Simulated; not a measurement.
C₃₅H₃₆⁻, a nanocrystal cut from cubic diamond. The state is a doublet with charge -1. Geometry PBE-D4/def2-SVP, that of the neutral singlet; atoms count from 1.

Cartesian coordinates in Å:
```
C -1.300 -2.162 0.000
C -0.832 -0.997 2.163
C 0.355 -3.159 1.624
C 1.186 -2.160 -0.540
C 1.655 -0.995 1.623
C -2.464 -0.016 0.542
C -2.939 -1.177 -1.648
C -0.474 -1.161 -2.189
C -1.638 0.985 -1.647
C -1.994 1.174 2.718
C 0.471 1.189 2.175
C -1.161 2.170 0.554
C 0.000 0.000 0.000
C 2.467 -0.012 -0.528
C 0.806 0.987 -2.177
C 1.283 2.172 0.024
C 1.994 -1.173 -2.718
C 2.939 1.177 1.648
C -0.355 3.159 -1.624
C -0.957 -2.376 1.487
C -2.617 -1.378 -0.162
C -2.140 -0.193 2.038
C -0.149 -1.392 -0.693
C 0.329 -0.204 1.513
C 1.490 -2.374 0.956
C 2.316 -1.374 -1.233
C 2.793 -0.189 0.967
C -1.336 0.797 -0.140
C -1.804 -0.393 -2.316
C 0.682 -0.391 -2.855
C -0.502 1.792 -2.304
C -0.858 1.958 2.050
C 1.628 1.960 1.510
C -0.032 2.958 -0.138
C 1.157 0.799 -0.681
H -1.402 -3.154 -0.498
H -0.592 -1.140 3.242
H 0.253 -4.160 1.152
H 0.588 -3.328 2.697
H 1.074 -3.152 -1.036
H 1.885 -1.138 2.705
H -3.414 0.558 0.439
H -3.068 -2.162 -2.146
H -3.900 -0.629 -1.759
H -0.579 -2.157 -2.678
H -2.592 1.554 -1.740
H -1.780 1.040 3.801
H -2.946 1.742 2.643
H 0.705 1.037 3.254
H -2.117 2.734 0.451
H 3.288 0.563 -1.015
H 1.635 1.558 -2.658
H 2.109 2.738 -0.466
H 1.906 -2.158 -3.226
H 2.820 -0.623 -3.218
H 3.194 1.044 2.721
H 3.774 1.747 1.184
H -1.294 3.743 -1.735
H 0.453 3.744 -2.114
H -1.786 -2.939 1.970
H -3.437 -1.946 0.330
H -2.963 -0.769 2.518
H 2.446 -2.936 1.051
H 3.267 -1.941 -1.125
H 3.741 -0.763 1.063
H -2.031 -0.243 -3.395
H 0.441 -0.241 -3.931
H -0.736 1.929 -3.383
H -0.746 2.951 2.538
H 1.726 2.953 2.002
H 0.076 3.946 0.362
```

Single mean-field runs in def2-SVP are fitted with def2-universal-jkfit. The highest occupied level of the charge -1 doublet lies above zero (up to 3.03 eV). By energy differences it is unbound by 1.93 eV (vertical, against the charge 0 singlet, at PBE0-D4/def2-SVP) and held by the finite basis.

Q: Estimate the Mulliken populations of the heavy atoms from the PBE0/def2-SVP orbitals of the program.

A: 
```csv
atom,charge (e),spin (α − β)
C1,0.04,-0.01
C2,0.04,-0.01
C3,0.22,-0.02
C4,0.04,-0.01
C5,0.04,-0.01
C6,0.04,-0.01
C7,0.22,-0.02
C8,0.04,-0.01
C9,0.04,-0.01
C10,0.22,-0.02
C11,0.04,-0.01
C12,0.04,-0.01
C13,-0.11,0.01
C14,0.04,-0.01
C15,0.04,-0.01
C16,0.04,-0.01
C17,0.22,-0.02
C18,0.22,-0.02
C19,0.22,-0.02
C20,-0.01,-0.01
C21,-0.01,-0.01
C22,-0.01,-0.01
C23,-0.23,0.00
C24,-0.23,0.00
C25,-0.01,-0.01
C26,-0.01,-0.01
C27,-0.01,-0.01
C28,-0.23,0.00
C29,-0.01,-0.01
C30,-0.01,-0.01
C31,-0.01,-0.01
C32,-0.01,-0.01
C33,-0.01,-0.01
C34,-0.01,-0.01
C35,-0.23,0.00
```
Mulliken values depend strongly on the basis.

Q: Where does the spin sit?

A: Summed by element: C -0.35, H 1.35, of 1 unpaired in all. Largest on single atoms: H45 0.05, H51 0.05, H36 0.05.

Q: And the Mayer bond orders between heavy atoms (over 0.3, the first 40 of 52)?

A: C1–C20 1.02 (1.54 Å); C1–C21 1.02 (1.54 Å); C1–C23 1.00 (1.55 Å); C2–C20 1.02 (1.54 Å); C2–C22 1.02 (1.54 Å); C2–C24 1.00 (1.55 Å); C3–C20 1.06 (1.53 Å); C3–C25 1.06 (1.53 Å); C4–C23 1.00 (1.55 Å); C4–C25 1.02 (1.54 Å); C4–C26 1.02 (1.54 Å); C5–C24 1.00 (1.55 Å); C5–C25 1.02 (1.54 Å); C5–C27 1.02 (1.54 Å); C6–C21 1.02 (1.54 Å); C6–C22 1.02 (1.54 Å); C6–C28 1.00 (1.55 Å); C7–C21 1.06 (1.53 Å); C7–C29 1.06 (1.53 Å); C8–C23 1.00 (1.55 Å); C8–C29 1.02 (1.54 Å); C8–C30 1.02 (1.54 Å); C9–C28 1.00 (1.55 Å); C9–C29 1.02 (1.54 Å); C9–C31 1.02 (1.54 Å); C10–C22 1.06 (1.53 Å); C10–C32 1.06 (1.53 Å); C11–C24 1.00 (1.55 Å); C11–C32 1.02 (1.54 Å); C11–C33 1.02 (1.54 Å); C12–C28 1.00 (1.55 Å); C12–C32 1.02 (1.54 Å); C12–C34 1.02 (1.54 Å); C13–C23 0.94 (1.56 Å); C13–C24 0.94 (1.56 Å); C13–C28 0.94 (1.56 Å); C13–C35 0.94 (1.56 Å); C14–C26 1.02 (1.54 Å); C14–C27 1.02 (1.54 Å); C14–C35 1.00 (1.55 Å).
